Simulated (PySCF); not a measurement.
A survey of 31P NMR shifts

[PySCF: σ from GIAO-PBE0/pcSseg-1; GFN2-xTB geometry; rapidly exchanging positions averaged; no relativistic terms; in vacuum; one conformer]

Shieldings were converted by a linear fit to measured shifts: 31P (scatter 18.1 ppm rms vs H3PO4, solution or neat liquid). Occasional misses reach two or three times the rms, and more in compound classes unlike the fitted ones.

(1) Give the 31P shifts of `CN(C)/P=P\CC(F)(F)F`, `C/C=C\[P@H](=S)CC#N`, `C=C(C)[P@@](C)(=O)O`, `FC(F)(F)c1cc(Cl)pcn1`.

(2) Order these by 31P shift, lowest first.
A. CCc1nc(C(F)(F)F)ccp1
B. C[P@@](=O)(O)C1CC1
C. O=[PH]1CCOCC1
D. CO/C=P\COC

## Answers

(1) 
```
                                                          compound                                     environment  δ (ppm)
[CH3:1][N:2]([CH3:3])/[P:4]=[P:5]\[CH2:6][C:7]([F:8])([F:9])[F:10]                   P4: phosphorus bonded to N, P    491.6
[CH3:1][N:2]([CH3:3])/[P:4]=[P:5]\[CH2:6][C:7]([F:8])([F:9])[F:10]                   P5: phosphorus bonded to C, P    320.6
                                               C/C=C\[P@H](=S)CC#N                  phosphorus bonded to 2 C, S, H     -6.1
                                               C=C(C)[P@@](C)(=O)O                   phosphorus bonded to 2 C, 2 O     31.9
                                              FC(F)(F)c1cc(Cl)pcn1  phosphorus bonded to 2 C, in a 6-membered ring    200.3
```

(2) C (-11.9 ppm, phosphorus bonded to 2 C, O, H, in a 6-membered ring), B (37.0 ppm, phosphorus bonded to 2 C, 2 O), D (123.3 ppm, phosphorus bonded to 2 C), A (200.7 ppm, phosphorus bonded to 2 C, in a 6-membered ring).

Cost: 8 timed runs behind this (PBE0/pcSseg-1 NMR shielding; inputs of 13 to 19 atoms) needed 21 to 93 s of wall time each (median 65 s), on one thread of various Arm Neoverse and Intel Xeon processors (where recorded). Some hosts were shared with other jobs.
